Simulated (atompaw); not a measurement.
# Building the PAW (atompaw) potential for thulium (Tm) (PBEsol, scalar-relativistic).

atompaw 4.2.0.5 was run on this input:

```
Tm 69
GGA-PBESOL scalarrelativistic loggrid 2001 logderivrange -6 5 276
6 6 5 4 0 0
6 0 1.5
6 1 0.5
5 2 0
4 3 13
0 0 0
c
c
c
c
v
v
c
c
c
v
v
c
c
v
c
2
3.00 2.55 2.60 1.90
n
n
y
1.6
n
custom rrkj vanderbiltortho sinc
3 0.5 troulliermartins
2.10
3.00
1.65
3.00
3.00
2.50
PWSCFOUT
UPFDX 0.0125d0 UPFXMIN -7.d0 UPFZMESH 69.d0
END
```

Command:

```bash
atompaw < Tm.input > Tm.log
```

Output (summary file):

```
[... start of the log left out ...]
   Valence                  :     -615.82262450710618

 PAW parameters:
       lmax =            2
         rc =    3.0126830550679071
        irc =         1519
   rc_shape =    2.5588229766991506
    rc_vloc =    2.6115865009266392
    rc_core =    1.9097927908361341
   Vloc: Norm-conserving Troullier-Martins with l= 3;e=   5.0000E-01
   Projector type: RRKJ pseudization + Vanderbilt ortho.
   Sinc^2 compensation charge shape zeroed at   2.5588E+00

 Number of basis functions     6
 No.   n  nodes  l      Energy         Cp coeff         Occ
  1    5    4    0   -0.3987408E+01  0.1920179E+00  0.2000000E+01
  2    6    5    0   -0.3197543E+00  0.6909734E+01  0.1500000E+01
  3    5    3    1   -0.2040298E+01  0.1554399E+00  0.6000000E+01
  4    6    4    1   -0.1080351E+00  0.4313300E+02  0.5000000E+00
  5    5    2    2   -0.9971334E-01 -0.3665180E+01  0.0000000E+00
  6  999    3    2    0.1600000E+01  0.2223124E+00  0.0000000E+00

 Eigenvalues of overlap operator (in the basis of projectors):
    1       -2.17242929E-01
    2        2.82815717E-01
    3        3.38108144E-01
    4        1.27046405E+01
    5        4.32572549E+02
    6        1.65719507E+03

The overlap operator has at least one negative eigenvalue!
It might be not positive definite...
Program is stopping.
This probably means that your projectors are too similar
or that your PAW basis is incomplete.
Advice: try to change your input parameters (f.i. : reference energies).
```

The run stopped because the overlap operator built from these waves and projectors is not positive definite.

The run took about 41 s on one core of a shared server CPU.
